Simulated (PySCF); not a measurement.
PySCF job for Ge(H)(NH2) (GeH3N), SMILES [NH2][GeH] (connectivity only; charge and spin as stated), neutral, multiplicity 1, ωB97X/def2-TZVPD. Coordinates come from a B3LYP-D3(BJ)/def2-TZVP optimisation.

```python
import numpy as np
from pyscf import gto, scf, dft, lo
from pyscf.data import radii
from pyscf.prop.polarizability import rks as pol

mol = gto.M(
    atom='''
    Ge    0.05162809   -0.41542348    0.00000000
    H    -1.55012769   -0.54297555    0.00000000
    N    -0.01118474    1.41267810    0.00000000
    H    -0.84966521    1.97270822    0.00000000
    H     0.82598706    1.97507195    0.00000000
    ''',
    basis='def2-TZVPD',
    charge=0,
    spin=0,
    symmetry=True,
    max_memory=1600,
    verbose=4,
)
mf = dft.RKS(mol, xc='wb97x').density_fit(auxbasis='def2-universal-jkfit')
mf.grids.level = 3
mf.conv_tol = 1e-10
mf.max_cycle = 100
mf.kernel()
mf.analyze()

# [left out here: the lines that compute and print the populations, bond orders and multipoles]
```

Program output:

```
PySCF version 2.14.0

[INPUT] verbose = 4
[INPUT] num. atoms = 5
[INPUT] num. electrons = 42
[INPUT] charge = 0
[INPUT] spin (= nelec alpha-beta = 2S) = 0
[INPUT] symmetry True subgroup None
[INPUT] Mole.unit = angstrom
[INPUT] Symbol           X                Y                Z      unit          X                Y                Z       unit  Magmom
[INPUT]  1 Ge     0.051628090000  -0.415423480000   0.000000000000 AA    0.097562950434  -0.785036602914   0.000000000000 Bohr   0.0
[INPUT]  2 H     -1.550127690000  -0.542975550000   0.000000000000 AA   -2.929316792205  -1.026075081835   0.000000000000 Bohr   0.0
[INPUT]  3 N     -0.011184740000   1.412678100000   0.000000000000 AA   -0.021136095374   2.669574711171   0.000000000000 Bohr   0.0
[INPUT]  4 H     -0.849665210000   1.972708220000   0.000000000000 AA   -1.605634544471   3.727878259478   0.000000000000 Bohr   0.0
[INPUT]  5 H      0.825987060000   1.975071950000   0.000000000000 AA    1.560889325835   3.732345061811   0.000000000000 Bohr   0.0

nuclear repulsion = 98.2206479550718
point group symmetry = Cs
symmetry origin: [-6.29908708e-09 -1.79973911e-09  0.00000000e+00]
symmetry axis x: [ 1.000000e+00 -1.583326e-09  0.000000e+00]
symmetry axis y: [1.583326e-09 1.000000e+00 0.000000e+00]
symmetry axis z: [0. 0. 1.]
num. orbitals of irrep A' = 82
num. orbitals of irrep A" = 36
number of shells = 46
number of NR pGTOs = 191
number of NR cGTOs = 118
basis = def2-TZVPD
ecp = {}


[settings echo left out]
init E= -2132.81979301498
HOMO (A') = -0.239350877589622  LUMO (A") = -0.0616837131349923  gap/eV = 4.83457
cycle= 1 E= -2133.55691160503  delta_E= -0.737  |g|= 0.642  |ddm|=  1.7
HOMO (A") = -0.325719402718719  LUMO (A") = 0.00326111169894006  gap/eV = 8.95202
cycle= 2 E= -2133.55199530266  delta_E= 0.00492  |g|= 0.692  |ddm|= 0.634
HOMO (A') = -0.324938879691132  LUMO (A") = 0.0074294123322538  gap/eV = 9.04420
cycle= 3 E= -2133.60198177244  delta_E= -0.05  |g|= 0.0361  |ddm|= 0.306
HOMO (A') = -0.326525669785433  LUMO (A") = 0.0100316211448321  gap/eV = 9.15819
cycle= 4 E= -2133.60226367464  delta_E= -0.000282  |g|= 0.0259  |ddm|= 0.0419
HOMO (A') = -0.327011728697912  LUMO (A") = 0.00981323793583933  gap/eV = 9.16547
cycle= 5 E= -2133.60239398183  delta_E= -0.00013  |g|= 0.00282  |ddm|= 0.0175
HOMO (A') = -0.326747093223148  LUMO (A") = 0.0100149527831714  gap/eV = 9.16376
cycle= 6 E= -2133.6023993944  delta_E= -5.41e-06  |g|= 0.000679  |ddm|= 0.0091
HOMO (A') = -0.326834912018796  LUMO (A") = 0.00990765402662586  gap/eV = 9.16323
cycle= 7 E= -2133.60239978361  delta_E= -3.89e-07  |g|= 0.000198  |ddm|= 0.003
HOMO (A') = -0.32682638485263  LUMO (A") = 0.00991704428224693  gap/eV = 9.16326
cycle= 8 E= -2133.60239982614  delta_E= -4.25e-08  |g|= 4.94e-05  |ddm|= 0.00134
HOMO (A') = -0.326830947200449  LUMO (A") = 0.00991155292783397  gap/eV = 9.16323
cycle= 9 E= -2133.6023998286  delta_E= -2.46e-09  |g|= 1.05e-05  |ddm|= 0.000381
HOMO (A') = -0.326831170254167  LUMO (A") = 0.00991102882311612  gap/eV = 9.16322
cycle= 10 E= -2133.60239982873  delta_E= -1.3e-10  |g|= 2.59e-06  |ddm|= 9.16e-05
HOMO (A') = -0.326831172449246  LUMO (A") = 0.00991105417111093  gap/eV = 9.16322
cycle= 11 E= -2133.60239982874  delta_E= -1.05e-11  |g|= 9.78e-07  |ddm|= 1.52e-05
HOMO (A') = -0.326831238072124  LUMO (A") = 0.00991100851908211  gap/eV = 9.16322
Extra cycle  E= -2133.60239982875  delta_E= -9.09e-12  |g|= 9.04e-07  |ddm|= 1.93e-06
converged SCF energy = -2133.60239982875
**** SCF Summaries ****
Total Energy =                       -2133.602399828751459
Nuclear Repulsion Energy =              98.220647955071826
One-electron Energy =                -3166.813863931403375
Two-electron Energy =                  934.990816147579835
Two-electron Coulomb Energy =         1022.073054614557350
DFT Exchange-Correlation Energy =      -87.082238466977557
HOMO-LUMO gap [eV] =                     9.163223261235341
Wave-function symmetry = A'
occupancy for each irrep:     A'   A"
                              16    5
**** MO energy ****
MO #1 (A' #1), energy= -398.539481212099 occ= 2
MO #2 (A' #2), energy= -49.7913363164121 occ= 2
MO #3 (A" #1), energy= -44.315091579064 occ= 2
MO #4 (A' #3), energy= -44.3123486051015 occ= 2
MO #5 (A' #4), energy= -44.3110220215707 occ= 2
MO #6 (A' #5), energy= -14.390087490929 occ= 2
MO #7 (A' #6), energy= -6.3028029535433 occ= 2
MO #8 (A" #2), energy= -4.48356481501195 occ= 2
MO #9 (A' #7), energy= -4.47574542820114 occ= 2
MO #10 (A' #8), energy= -4.47113343796494 occ= 2
MO #11 (A' #9), energy= -1.31304712782678 occ= 2
MO #12 (A" #3), energy= -1.31029195781301 occ= 2
MO #13 (A" #4), energy= -1.30640756527189 occ= 2
MO #14 (A' #10), energy= -1.30401475634499 occ= 2
MO #15 (A' #11), energy= -1.30003274878094 occ= 2
MO #16 (A' #12), energy= -0.971702818016972 occ= 2
MO #17 (A' #13), energy= -0.634650207684898 occ= 2
MO #18 (A' #14), energy= -0.604784185981473 occ= 2
MO #19 (A' #15), energy= -0.451296591769506 occ= 2
[...]
MO #67 (A' #48), energy= 1.16837718382993 occ= 0
MO #68 (A" #20), energy= 1.19011298110195 occ= 0
MO #69 (A' #49), energy= 1.23709021959369 occ= 0
MO #70 (A" #21), energy= 1.25225040576524 occ= 0
MO #71 (A' #50), energy= 1.26173172268546 occ= 0
MO #72 (A" #22), energy= 1.30679115916541 occ= 0
MO #73 (A' #51), energy= 1.31296706695746 occ= 0
MO #74 (A" #23), energy= 1.39131637925197 occ= 0
MO #75 (A' #52), energy= 1.41033411725037 occ= 0
MO #76 (A' #53), energy= 1.50061094050967 occ= 0
MO #77 (A' #54), energy= 1.54460214375524 occ= 0
MO #78 (A' #55), energy= 1.58507975125349 occ= 0
MO #79 (A" #24), energy= 1.65168903624876 occ= 0
MO #80 (A' #56), energy= 1.73147538453308 occ= 0
MO #81 (A" #25), energy= 1.95961988366746 occ= 0
MO #82 (A' #57), energy= 2.00918275778485 occ= 0
MO #83 (A' #58), energy= 2.03962360531311 occ= 0
MO #84 (A" #26), energy= 2.04321902103977 occ= 0
MO #85 (A" #27), energy= 2.1501822672265 occ= 0
MO #86 (A' #59), energy= 2.26633543224034 occ= 0
MO #87 (A' #60), energy= 2.43025130743396 occ= 0
MO #88 (A" #28), energy= 2.46058121322181 occ= 0
MO #89 (A' #61), energy= 2.52229630543941 occ= 0
MO #90 (A' #62), energy= 2.62595824766562 occ= 0
MO #91 (A' #63), energy= 2.75938350479509 occ= 0
MO #92 (A' #64), energy= 2.82793988222676 occ= 0
MO #93 (A' #65), energy= 2.84216279565134 occ= 0
MO #94 (A" #29), energy= 2.85814329305258 occ= 0
MO #95 (A" #30), energy= 2.88837457896101 occ= 0
MO #96 (A' #66), energy= 2.91163446942106 occ= 0
MO #97 (A' #67), energy= 2.97559878211428 occ= 0
MO #98 (A' #68), energy= 3.04413052738396 occ= 0
MO #99 (A' #69), energy= 3.06062620972683 occ= 0
MO #100 (A' #70), energy= 3.31840034485317 occ= 0
MO #101 (A' #71), energy= 3.51917874040544 occ= 0
MO #102 (A" #31), energy= 3.82358679058298 occ= 0
MO #103 (A' #72), energy= 4.23103206942134 occ= 0
MO #104 (A" #32), energy= 4.24179395836196 occ= 0
MO #105 (A' #73), energy= 4.30851969461503 occ= 0
MO #106 (A" #33), energy= 4.38067607372375 occ= 0
MO #107 (A" #34), energy= 4.39637356693018 occ= 0
MO #108 (A' #74), energy= 4.57109900683299 occ= 0
MO #109 (A' #75), energy= 4.75446035678743 occ= 0
MO #110 (A" #35), energy= 4.85699191182774 occ= 0
MO #111 (A' #76), energy= 4.94355186756253 occ= 0
MO #112 (A" #36), energy= 4.94467762983218 occ= 0
MO #113 (A' #77), energy= 5.1033059782921 occ= 0
MO #114 (A' #78), energy= 5.13538921052636 occ= 0
MO #115 (A' #79), energy= 5.42365075055012 occ= 0
MO #116 (A' #80), energy= 5.87842971423883 occ= 0
MO #117 (A' #81), energy= 6.0781893176616 occ= 0
MO #118 (A' #82), energy= 32.1271331436185 occ= 0
 ** Mulliken pop on meta-lowdin orthogonal AOs  **
 ** Mulliken pop  **
pop of  0 Ge 1s           1.99998
pop of  0 Ge 2s           1.99969
pop of  0 Ge 3s           1.99898
pop of  0 Ge 4s           1.68941
pop of  0 Ge 5s           0.00462
pop of  0 Ge 6s           0.00090
pop of  0 Ge 7s           0.00032
pop of  0 Ge 2px          1.99995
pop of  0 Ge 2py          1.99995
pop of  0 Ge 2pz          1.99995
pop of  0 Ge 3px          1.99983
pop of  0 Ge 3py          1.99978
pop of  0 Ge 3pz          1.99976
pop of  0 Ge 4px          1.03769
pop of  0 Ge 4py          0.66635
pop of  0 Ge 4pz          0.28568
pop of  0 Ge 5px          0.00403
pop of  0 Ge 5py          0.00473
pop of  0 Ge 5pz          0.00010
pop of  0 Ge 6px          0.00024
pop of  0 Ge 6py          0.00018
pop of  0 Ge 6pz          0.00010
pop of  0 Ge 3dxy         1.99943
pop of  0 Ge 3dyz         1.99957
pop of  0 Ge 3dz^2        1.99934
pop of  0 Ge 3dxz         1.99955
pop of  0 Ge 3dx2-y2      1.99901
pop of  0 Ge 4dxy         0.00053
pop of  0 Ge 4dyz         0.00593
pop of  0 Ge 4dz^2        0.00417
pop of  0 Ge 4dxz         0.00031
pop of  0 Ge 4dx2-y2      0.00611
pop of  0 Ge 5dxy         0.00020
pop of  0 Ge 5dyz         0.00563
pop of  0 Ge 5dz^2        0.00296
pop of  0 Ge 5dxz         0.00015
pop of  0 Ge 5dx2-y2      0.00217
pop of  0 Ge 6dxy         0.00024
pop of  0 Ge 6dyz         0.00069
pop of  0 Ge 6dz^2        0.00023
pop of  0 Ge 6dxz         0.00001
pop of  0 Ge 6dx2-y2      0.00015
pop of  0 Ge 7dxy         0.00015
pop of  0 Ge 7dyz         0.00094
pop of  0 Ge 7dz^2        0.00020
pop of  0 Ge 7dxz         0.00002
pop of  0 Ge 7dx2-y2      0.00031
pop of  0 Ge 4f-3         0.00027
pop of  0 Ge 4f-2         0.00000
pop of  0 Ge 4f-1         0.00008
pop of  0 Ge 4f+0         0.00023
pop of  0 Ge 4f+1         0.00008
pop of  0 Ge 4f+2         0.00032
pop of  0 Ge 4f+3         0.00009
pop of  1 H 1s            1.11315
pop of  1 H 2s            0.00110
pop of  1 H 3s            0.00061
pop of  1 H 2px           0.00167
pop of  1 H 2py           0.00009
pop of  1 H 2pz           0.00003
pop of  1 H 3px           0.00127
pop of  1 H 3py           0.00026
pop of  1 H 3pz           0.00000
pop of  2 N 1s            1.99993
pop of  2 N 2s            1.32621
pop of  2 N 3s            0.00148
pop of  2 N 4s            0.00220
pop of  2 N 5s            0.00069
pop of  2 N 6s            0.00007
pop of  2 N 2px           1.24167
pop of  2 N 2py           1.34777
pop of  2 N 2pz           1.67208
pop of  2 N 3px           0.00108
pop of  2 N 3py           0.00110
pop of  2 N 3pz           0.01514
pop of  2 N 4px           0.00035
pop of  2 N 4py           0.00092
pop of  2 N 4pz           0.00026
pop of  2 N 3dxy          0.00120
pop of  2 N 3dyz          0.00005
pop of  2 N 3dz^2         0.00230
pop of  2 N 3dxz          0.00001
pop of  2 N 3dx2-y2       0.00047
pop of  2 N 4dxy          0.00058
pop of  2 N 4dyz          0.00003
pop of  2 N 4dz^2         0.00030
pop of  2 N 4dxz          0.00000
pop of  2 N 4dx2-y2       0.00009
pop of  2 N 5dxy          0.00078
pop of  2 N 5dyz          0.00038
pop of  2 N 5dz^2         0.00050
pop of  2 N 5dxz          0.00000
pop of  2 N 5dx2-y2       0.00039
pop of  2 N 4f-3          0.00082
pop of  2 N 4f-2          0.00000
pop of  2 N 4f-1          0.00037
pop of  2 N 4f+0          0.00037
pop of  2 N 4f+1          0.00035
pop of  2 N 4f+2          0.00000
pop of  2 N 4f+3          0.00002
pop of  3 H 1s            0.75271
pop of  3 H 2s            0.00437
pop of  3 H 3s            0.00381
pop of  3 H 2px           0.00093
pop of  3 H 2py           0.00044
pop of  3 H 2pz           0.00429
pop of  3 H 3px           0.00036
pop of  3 H 3py           0.00032
pop of  3 H 3pz           0.00203
pop of  4 H 1s            0.75503
pop of  4 H 2s            0.00426
pop of  4 H 3s            0.00368
pop of  4 H 2px           0.00076
pop of  4 H 2py           0.00036
pop of  4 H 2pz           0.00439
pop of  4 H 3px           0.00053
pop of  4 H 3py           0.00032
pop of  4 H 3pz           0.00198
 [note: PySCF takes these on meta-Lowdin orbitals]
 ** Mulliken atomic charges  **
charge of    0Ge =      0.27872
charge of    1H =     -0.11818
charge of    2N =     -0.61998
charge of    3H =      0.23075
charge of    4H =      0.22869
Dipole moment(X, Y, Z, Debye):  0.06393,  1.35103,  0.00000
Mulliken charges [ 0.0818 -0.0989 -0.3914  0.2024  0.2061] spin [0. 0. 0. 0. 0.]
lowdin charges [ 0.6284 -0.2291 -0.3489 -0.0201 -0.0303] spin [0. 0. 0. 0. 0.]
meta_lowdin charges [ 0.2787 -0.1182 -0.62    0.2307  0.2287] spin [0. 0. 0. 0. 0.]
IAO charges [ 0.352  -0.1437 -0.744   0.2686  0.2671] spin [0. 0. 0. 0. 0.]
bond order Ge1-H2: Mayer 1.028, Wiberg (Lowdin) 1.131
bond order Ge1-N3: Mayer 1.243, Wiberg (Lowdin) 1.805
bond order H2-N3: Mayer 0.020, Wiberg (Lowdin) 0.258
bond order Ge1-H4: Mayer 0.011, Wiberg (Lowdin) 0.180
bond order N3-H4: Mayer 0.989, Wiberg (Lowdin) 1.162
bond order Ge1-H5: Mayer -0.027, Wiberg (Lowdin) 0.199
bond order N3-H5: Mayer 0.995, Wiberg (Lowdin) 1.176
bond order H4-H5: Mayer -0.007, Wiberg (Lowdin) 0.136
dipole / D [0.0639 1.351  0.    ] traceless quadrupole (Buckingham) / D A [[-2.3973  1.0884  0.    ]
 [ 1.0884  3.0363  0.    ]
 [ 0.      0.     -0.6391]]
ESP charges [ 0.0816 -0.0448 -0.6244  0.2953  0.2923]
Isotropic polarizability 45.9443454317
Polarizability anisotropy 12.4529641165
```

Self-consistency was reached.
